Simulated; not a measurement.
Ideal-gas functions of CH4Al2O2, SMILES `O[CH]1[AlH][Al]1[OH]` at 400 K and 1 bar, from a frequency run at PBE0-D4/def2-TZVP.

Molar mass 102.0 g/mol, point group C1 (symmetry number 1), electronic degeneracy 1, moments of inertia 118.355, 236.44, 349.465 u Å². Harmonic wavenumbers (cm⁻¹, unscaled): 106, 131, 210, 267, 277, 296, 345, 409, 459, 535, 594, 608, 649, 868, 1166, 1183, 1288, 1876, 2387, 3839, 3959.

Use S(trans) = R[1.5 ln M + 2.5 ln T − 1.1517]; rotational temperatures θ = 24.2544 K / I; S(rot) = R[ln(√π/σ · √(T³/θAθBθC)) + 1.5]; for each mode x = 1.438777 ν̃/T, S = R[x/(eˣ − 1) − ln(1 − e⁻ˣ)] and H = RT x/(eˣ − 1); 1 cm⁻¹ = 0.0119627 kJ/mol; R = 8.31446 J/(mol·K).

By hand: the entropy, in J/(mol·K).

Translation 172.6. Rotation: θ = 0.2049, 0.1026, 0.0694 K, giving 119.1. Vibration, mode by mode: 16.38, 14.65, 10.84, 8.96, 8.68, 8.18, 7.03, 5.82, 5.03, 4.05, 3.42, 3.29, 2.93, 1.57, 0.66, 0.63, 0.46, 0.08, 0.01, 0.00, 0.00, in all 102.7. Electronic 0.0. Sum 394.4 J/(mol·K).

By hand: H − E and G − E in kJ/mol, counted from the electronic energy.

Zero-point energy ½ × 21452 × 0.0119627 = 128.3; thermal vibration 22.7; translation, rotation and pV give 4 RT = 13.3. H − E = 164.3 kJ/mol, and G − E = 164.3 − 400 × 394.4/1000 = 6.5 kJ/mol.

Vibration gives 26 % of the entropy, 31.0 J/(mol·K) of it from the modes under 150 cm⁻¹: soft modes count most, and the harmonic formula is weakest for them. The sum counts one conformer and one mirror image; others add a mixing term.

Wall times of runs on this molecule (9 atoms): PBE0-D4/def2-TZVP relaxation, 43 s; PBE0-D4/def2-TZVP vibrational analysis, 2.9 min. They ran on 2 threads of Arm Neoverse V2. The hosts were shared with other jobs. The program was a development build.
